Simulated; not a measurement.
Pu XXXVI, configuration [Kr] 4d10 4f13 (the NIST ground configuration). Calculated with a radial shooting solver on a logarithmic mesh with Libxc functionals: non-relativistic Kohn-Sham, LDA (Slater exchange, Perdew-Wang correlation), spin-unpolarised, spherical densities, point nucleus; relativity is left out, which matters for an element this heavy.

X-ray form factor f0, the Fourier transform of the density (f0(0) = 59):

| sin(theta)/lambda (1/angstrom) | f0 (electrons) |
|---|---|
| 0.05 | 58.919 |
| 0.1 | 58.676 |
| 0.15 | 58.275 |
| 0.2 | 57.719 |
| 0.25 | 57.017 |
| 0.3 | 56.174 |
| 0.4 | 54.109 |
| 0.5 | 51.613 |
| 0.6 | 48.789 |
| 0.8 | 42.585 |
| 1 | 36.307 |
| 1.25 | 29.283 |
| 1.5 | 23.742 |
| 2 | 17.013 |

Run time: the run behind this took 0.09 s of wall time on one thread (processor not recorded).
